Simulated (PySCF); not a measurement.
A side-by-side comparison of computed properties.

First species: C₅H₁₄SSi₂.
Z-matrix (Å and degrees, GFN2-xTB geometry), rows numbered from 1:
```
C 
C   1  1.3232
Si  2  1.8743  1  124.39
S   3  2.1458  2  105.22  1  -141.83
Si  4  2.1813  3  104.52  2   154.27
C   5  1.9049  4  108.54  3   -71.76
C   5  1.8992  4  104.92  3   168.93
C   5  1.9044  4  109.50  3    49.11
H   1  1.0795  2  122.55  3   179.52
H   1  1.0784  2  121.71  3    -0.43
H   2  1.0831  1  118.67  3  -179.12
H   3  1.4637  2  112.03  1   100.84
H   3  1.4621  2  111.71  1   -22.85
H   6  1.0861  5  111.01  4   -58.28
H   6  1.0863  5  111.38  4    61.46
H   6  1.0856  5  111.24  4  -178.30
H   7  1.0855  5  111.16  4   -66.01
H   7  1.0854  5  110.99  4   173.75
H   7  1.0854  5  111.08  4    53.52
H   8  1.0864  5  111.36  4   -59.67
H   8  1.0856  5  111.13  4  -179.90
H   8  1.0861  5  111.03  4    60.21
```

Second species: C7H17P.
SMILES with atom numbers: `[CH3:1][CH2:2][CH2:3][P:4]([CH2:5][CH3:6])[CH2:7][CH3:8]` (hydrogens: H9, H10, H11 on C1; H12, H13 on C2; H14, H15 on C3; H16, H17 on C5; H18, H19, H20 on C6; H21, H22 on C7; H23, H24, H25 on C8)

Levels: PBE0/pcSseg-1 for dipole moment, HOMO energy, LUMO energy and HOMO–LUMO gap; GFN2-xTB for rotational constant A and rotational constant C. Geometries: GFN2-xTB. Each species is one conformer at its optimised geometry, gas phase, non-relativistic unless stated; the electronic structure was computed with PySCF and density fitting.

Dipoles, sizes and rotational constants follow the conformer. The torsions of the flexible species, by atom-mapped SMILES:
- `[CH2:1]=[CH:2][SiH2:3][S:4][Si:5]([CH3:6])([CH3:7])[CH3:8]`: C1–C2–Si3–S4 -142°, C2–Si3–S4–Si5 154°, Si3–S4–Si5–C6 -72°
- `[CH3:1][CH2:2][CH2:3][P:4]([CH2:5][CH3:6])[CH2:7][CH3:8]`: C1–C2–C3–P4 -176°, C2–C3–P4–C5 -178°, C3–P4–C5–C6 -79°, C3–P4–C7–C8 -178°

```tsv
property	column X	column Y
dipole moment	1.19 D	1.64 D
HOMO energy	-6.43 eV	-6.92 eV
LUMO energy	1.19 eV	-0.48 eV
HOMO–LUMO gap	7.62 eV	6.44 eV
rotational constant A	1.833 GHz	2.243 GHz
rotational constant C	0.712 GHz	0.545 GHz
```

(1) Which column belongs to which species?

(2) How does each property change from the first species to the second?

Results:

(1) Column X is the second species and column Y the first. The first has 22 atoms and 88 electrons, the second 25 and 74.

(2) dipole moment -0.45 D; HOMO energy +0.49 eV; LUMO energy +1.67 eV; HOMO–LUMO gap +1.18 eV; rotational constant A -0.410 GHz; rotational constant C +0.167 GHz.

On the first: A dipole of 1.64 D is allowed in C1, and pure rotational transitions are dipole-allowed. The dipole equals about 5.5 × 10⁻³⁰ C·m (1 D = 3.33564 × 10⁻³⁰ C·m).

On the second: A dipole of 1.19 D is allowed in C1, and pure rotational transitions are dipole-allowed. In atomic units the dipole is 0.47 e·bohr (1 au = 2.5417 D).

Of two timed runs behind this (PBE0/pcSseg-1 NMR shielding; inputs of 22 to 25 atoms), the shorter took 46 s of wall time and the longer 2 min, on one thread of Arm Neoverse V1 (where recorded). Some hosts were shared, so the times are rough.
